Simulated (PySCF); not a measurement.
Compound: C7H7N.
InChI=1S/C7H7N/c8-6-7-4-2-1-3-5-7/h1-2,4H,3,5H2

Computed, not measured: TDDFT wB97X-D/def2-SVPD, vertical, gas phase, core orbitals frozen in the response (PySCF). Geometry: GFN2-xTB, one conformer, isolated molecule.

Computed states:

```json
{"state": "S1", "E (eV)": "4.41", "f": "0.248"}
{"state": "S2", "E (eV)": "6.19", "f": "0.0007"}
{"state": "S3", "E (eV)": "6.60", "f": "0.0038"}
{"state": "S4", "E (eV)": "6.66", "f": "0.0026"}
{"state": "S5", "E (eV)": "6.73", "f": "0.024"}
{"state": "S6", "E (eV)": "6.77", "f": "0.0091"}
{"state": "S7", "E (eV)": "7.14", "f": "0.026"}
{"state": "S8", "E (eV)": "7.23", "f": "0.095"}
```

Broadening: Gaussians 0.5 eV wide at half height, area fixed by f = 4.319×10⁻⁹ ∫ε dν̃. The width is an assumption, not a result. The curve ends short of the highest state used, and states not computed would add to its high-energy end.

(1) What does the envelope look like, and where are its maxima?

(2) Coming from long wavelengths, where does ε first pass 100 L mol⁻¹ cm⁻¹?

(3) On this curve, what absorbance would a 10⁻⁴ mol/L sample give at 308 nm over a 1 cm path?

## Answers

(1) 
(λ (nm), ε (L mol⁻¹ cm⁻¹)): (187.1, 2046), (192.3, 950), (197.6, 284), (202.8, 78), (208.1, 25), (213.3, 8), (218.5, 2), (223.8, 0), (229.0, 0), (234.3, 2), (239.5, 19), (244.7, 107), (250.0, 453), (255.2, 1396), (260.5, 3370), (265.7, 6340), (270.9, 9710), (276.2, 12407), (281.4, 13366), (286.6, 12429), (291.9, 10080), (297.1, 7288), (302.4, 4700), (307.6, 2780), (312.8, 1512), (318.1, 752), (323.3, 355), (328.6, 155), (333.8, 65), (339.0, 26)

Maxima: 281 nm (4.41 eV), ε about 13000, made up of S1 (100%) (ε in L mol⁻¹ cm⁻¹; maxima over ε = 5, shares over 10%). At its high-energy end, 6.63 eV, the curve is still rising (ε about 2100, from S5 and S6).

(2) At about 331 nm (3.74 eV), 0.66 eV below S1.

(3) 308 nm is 4.025 eV, where ε is about 2700 L mol⁻¹ cm⁻¹, so A = ε c l ≈ 0.27 (Beer–Lambert, with the gas-phase spectrum and the assumed width).

Run time: the TDDFT wB97X-D/def2-SVPD run behind this (15 atoms in its input) needed 46 s (wall time) on one thread (processor not recorded).
